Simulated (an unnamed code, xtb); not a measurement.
Species: sum formula InH2F (charge 0, singlet). SMILES: [F][InH2]

Atoms: F1, In2, H3, H4. Bonds: F1-In2, In2-H3, In2-H4.

Optimised bond lengths (Å) and angles (degrees) at several levels: GFN-FF with xtb; GFN2-xTB with xtb; SVWN5/def2-TZVP with the unnamed code; r2SCAN/def2-TZVP with the unnamed code; B3LYP-D3(BJ)/def2-TZVP with the unnamed code; PBE0/def2-TZVP with the unnamed code; MP2/def2-TZVP with the unnamed code.

```
coordinate  GFN-FF  GFN2-xTB  SVWN5/def2-TZVP  r2SCAN/def2-TZVP  B3LYP-D3(BJ)/def2-TZVP  PBE0/def2-TZVP  MP2/def2-TZVP
----------  ------  --------  ---------------  ----------------  ----------------------  --------------  -------------
F1-In2       1.947     1.944            1.954             1.964                   1.976             [?]          1.974
In2-H3       1.732     1.694            1.697             1.699                   1.707             [?]          1.721
F1-In2-H3    119.1     114.3            108.9             109.7                   110.0             [?]          112.1
H3-In2-H4    121.9     131.3            142.3             140.5                   140.0             [?]          135.7
```

### Question
Complete the blanks.

### Answer

- F1-In2, PBE0/def2-TZVP: 1.961
- In2-H3, PBE0/def2-TZVP: 1.703
- F1-In2-H3, PBE0/def2-TZVP: 110.4
- H3-In2-H4, PBE0/def2-TZVP: 139.2
